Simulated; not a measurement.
The first iterations of a band of BrCl$_{3}$FHHf (7 atoms, charge 0, multiplicity 1).

Method: RKS B3LYP-D4/def2-SVP.

- movable images: 9
- climbing image: yes
- spring: 5.0 eV/Å²
- optimiser: quadratic models (default)
- start path: through a guess of the saddle point
- force threshold: 0.05 eV/Å
- iteration limit: 39
- end points: relaxed

Image 0:

```xyz
7
Properties=species:S:1:pos:R:3
Hf 0.072 0.000 -0.086
F 0.243 0.000 1.819
Cl 2.307 0.000 -0.783
Cl -0.810 1.975 -1.017
Cl -0.810 -1.975 -1.017
Br -2.917 0.000 1.399
H -2.216 0.000 2.647
```

Image 10:

```xyz
7
Properties=species:S:1:pos:R:3
Hf -0.474 0.000 -0.100
F -0.065 0.000 2.176
Cl 1.885 0.000 0.009
Cl -0.867 1.882 -1.417
Cl -0.867 -1.882 -1.417
Br -2.743 0.000 1.261
H -1.000 0.000 2.451
```

| iteration | highest image above the first end (eV) | largest band force component (eV/Å) |
| --- | --- | --- |
| 1 | 2.936 | 3.305 |
| 2 | 1.238 | 2.086 |
| 3 | 0.634 | 1.324 |

Task: Does the band converge within its limit, and where does its top end?

Result: It converged. It ended after 9 iterations with the highest image 0.456 eV above the first end. A vibrational analysis at the climbing image gives one clearly imaginary mode, 494i cm⁻¹: a first-order saddle point. The orbitals stay closed-shell, which can raise the energy where a bond breaks towards radicals; this wasn't checked here.

Run time: 5.2 min on 4 threads of Arm Neoverse V2 (shared host), peak memory 0.43 GiB.
